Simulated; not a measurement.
B8C2 (the lowest singlet isomer of a short search) was relaxed with PBE0-D4 (def2-SVP, def2-SVPD) in these states: charge -1 doublet, neutral singlet. The geometries follow in no particular order.

A:

Cartesian coordinates in Å:
```
B -0.531 1.915 0.603
B 0.437 -2.256 -0.620
B -0.989 -2.255 0.066
B -1.717 -1.019 0.640
B 1.126 1.827 -0.209
B -1.246 0.451 0.681
B -0.147 -0.739 -0.064
B 1.374 0.273 -0.611
C 0.424 2.906 0.324
C 1.268 -1.104 -0.810
```

B:

```xyz
10

B     1.801    0.324   -0.990
B    -2.151   -0.454    0.977
B    -2.240   -0.961   -0.486
B    -1.071   -0.881   -1.530
B     1.823    0.892    0.734
B     0.355   -0.321   -1.380
B    -0.709   -0.247    0.022
B     0.341    0.550    1.316
C     2.826    0.936   -0.235
C    -0.975    0.161    1.573
```

Question: Judge from the bond lengths which geometry belongs to which state (an estimate).

Answer: A is the neutral singlet (B7–B8 1.908 Å, B2–B3 1.583 Å, B1–B5 1.847 Å); B is the charge -1 doublet (B7–B8 1.847 Å, B2–B3 1.551 Å, B1–B5 1.816 Å).

The restricted singlet is unstable towards broken spin symmetry in Hartree–Fock (as tested in another run); at PBE0-D4/def2-SVP this wasn't settled. These are the stationary points nearest to one start from a short search; other shapes may lie lower in each state.

Wall times with 10 atoms in the input: PBE0-D4/def2-SVP relaxation, 26 s; PBE0-D4/def2-SVPD relaxation, 36 s. They ran on 4 threads of Arm Neoverse V1. Launch command: `dft run in.yaml --threads 4 --pin off --events-out ev --progress --plain --max-ram 4787MiB`. The times give a sense of scale, and aren't a controlled comparison. The hosts were shared with other jobs. The program was a development build.
